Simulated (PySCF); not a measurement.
Ethylenetricarbonitrile, C₅HN₃.
SMILES: `N#CC=C(C#N)C#N`

A PySCF run (density fitting, gas phase, GFN2-xTB geometry) gave HOMO -8.32 eV, LUMO -5.00 eV, dipole 2.90 D and E = -355.143 Eh.

Question: Which of these levels was it?
A. wB97X/pcSseg-1
B. PW91/pcSseg-1
C. BP86/cc-pVDZ
D. PBE0/pcSseg-1

Answer: B. It is PW91/pcSseg-1. All candidates on this geometry:

| level and settings | kind | basis functions | SCF cycles | E (Eh) | HOMO (eV) | LUMO (eV) | dipole (D) |
| --- | --- | --- | --- | --- | --- | --- | --- |
| BP86/cc-pVDZ, grid level 3, damping 0.1 at the start, DIIS from the seventh cycle | GGA | 117 | 27 | -355.3164 | -8.11 | -4.79 | 2.76 |
| PW91/pcSseg-1 | GGA | 141 | 17 | -355.1433 | -8.32 | -5.00 | 2.90 |
| PBE0/pcSseg-1 | global hybrid | 141 | 15 | -354.8350 | -9.39 | -4.21 | 3.05 |
| wB97X/pcSseg-1, grid level 4, damping 0.3 at the start, DIIS from the seventh cycle | range-separated hybrid | 141 | 16 | -355.1549 | -11.59 | -2.20 | 3.13 |

The nearest other candidate, by the summed differences of HOMO and LUMO, is BP86/cc-pVDZ: its HOMO differs by +0.21 eV and its LUMO by +0.21 eV. Cycle counts include a coarse-grid stage where the run had one.

Wall time of the runs with 9 atoms in the input: PBE0/pcSseg-1 NMR shielding, 14 s; PW91/pcSseg-1 NMR shielding, 15 s; wB97X/pcSseg-1 NMR shielding, 29 s; BP86/cc-pVDZ indirect spin-spin coupling, 30 s. They ran on one thread of Arm Neoverse V2. The times give a sense of scale, and aren't a controlled comparison. The hosts were shared, so the times are rough.
